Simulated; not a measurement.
A set of 12 reactions (ligand exchange), with CCSD(T)/CBS values in kJ/mol:

```csv
reaction,ΔE
`C=C[SiH](O)I` + H–F → `O[SiH](F)I` + `C=C`,-137.0
`BO[SiH2]S` + NH₃ → `BO[SiH2]N` + H₂S,-1.7
`C[O][Ti]([F])([Cl])[O]C(C)(C)C` + H₂S → `C[O][Ti]([F])([SH])[Cl]` + `CC(C)(C)O`,55.8
`CB(C)[SiH2]F` + NH₃ → `CB(C)[SiH2]N` + H–F,91.9
`C=C[SiH2]S` + HCl → `C=C[SiH2]Cl` + H₂S,-38.0
`C[CH]([AlH2])[AlH][SiH3]` + H₂S → `[SiH3][AlH][SH]` + `C[CH2][AlH2]`,-108.5
`COB(C)Br` + NH₃ → `COB(N)Br` + CH₄,-97.4
`[CH3][GaH][B]1CC1` + HBr → `BrB1CC1` + `[CH3][GaH2]`,-61.4
`CCB(F)Cl` + HCl → `CCB(Cl)Cl` + H–F,51.4
`F[SiH](F)[S][GeH3]` + `N[SiH](O)O` → `O[SiH](O)N[SiH](F)F` + `[SH][GeH3]`,-13.1
`N[SiH2]NCO` + H₂S → `OCN[SiH2]S` + NH₃,-10.0
`C[S][AlH2]` + `OCS` → `[AlH2][O]CS` + CH₃SH,-49.7
```

Calculated with an electronic-structure code (gas phase, PBE0-D4/def2-TZVP geometries, no zero-point term in ΔE). CBS: MP2 limit from def2 TZ/QZ plus the TZ coupled-cluster correction, frozen cores. This one scheme is used for every species. Functionals use def2-TZVPP. B3LYP here is the variant with VWN-RPA as its local correlation; programs differ in this. def2 core potentials past Kr. For Br, Ga, Ge, I, Ti outer-core shells are correlated without core-valence functions, which leaves a few kJ/mol of doubt a bond. Scalar relativity is left out up to krypton. One conformer a species, not always the lowest. Close contacts that the SMILES don't draw, and that count in the energies: S···Al 2.54 Å in `[AlH2][O]CS`.

Problem. Give the mean, mean absolute and largest difference (level minus CCSD(T)/CBS, kJ/mol) for: r2SCAN-D4, PBE0-D4, B3LYP-D4, ωB97X-V, ωB97M-V, B2PLYP, r2SCAN, PBE0, HF/def2-TZVPP, CCSD/def2-TZVPP, SCS-MP2/def2-QZVPP, HF/CBS(def2), MP2/CBS(def2), CCSD/CBS(def2). (An estimate is asked.)

Solution. Computed: 
```
             level  mean  mean absolute  largest
         r2SCAN-D4  -1.4            4.3     -8.6
           PBE0-D4  -0.3            3.5     -8.5
          B3LYP-D4  -0.5            3.2      8.5
           ωB97X-V  -0.5            3.3      8.4
           ωB97M-V  -1.1            3.2      7.7
            B2PLYP  -1.9            5.6    -10.7
            r2SCAN  -1.8            5.0    -10.1
              PBE0  -1.1            3.9    -15.5
     HF/def2-TZVPP  -3.4           14.6    -26.2
   CCSD/def2-TZVPP  -0.1            3.9      9.0
SCS-MP2/def2-QZVPP  -1.6            2.9     -6.9
      HF/CBS(def2)  -3.5           15.2    -28.8
     MP2/CBS(def2)  -1.6            3.3     -9.3
    CCSD/CBS(def2)  -0.1            2.5     -4.1
```

The largest T1 diagnostic in the set is 0.024, for `C[O][Ti]([F])([SH])[Cl]` (customary mark 0.02).

CCSD(T)/CBS is a level of theory with its own doubt, and the functionals carry their triple-zeta basis error, so these figures describe this set and don't rank the functionals.

Wall times of runs on species here (2 to 22 atoms): PBE0-D4/def2-TZVPP single point (38 runs), 0.15 to 7.5 s each on 2 to 6 threads, plus one NVIDIA H100 GPU for 3 of the runs; B97M-V/def2-TZVPP single point (31 runs), 0.45 to 19 s each on 2 to 6 threads, plus one NVIDIA H100 GPU for one of the runs; MP2/def2-QZVPP single point (28 runs), 3.5 to 55 s each on 2 to 6 threads, plus one NVIDIA H100 GPU for 4 of the runs; PBE0-D4/def2-TZVP vibrational analysis (29 runs), 1.2 s to 5.1 min each on 2 to 4 threads. They ran on various AMD EPYC, Arm Neoverse and Intel Xeon processors (where recorded). Some hosts and some GPUs were shared with other jobs. The program was a development build.
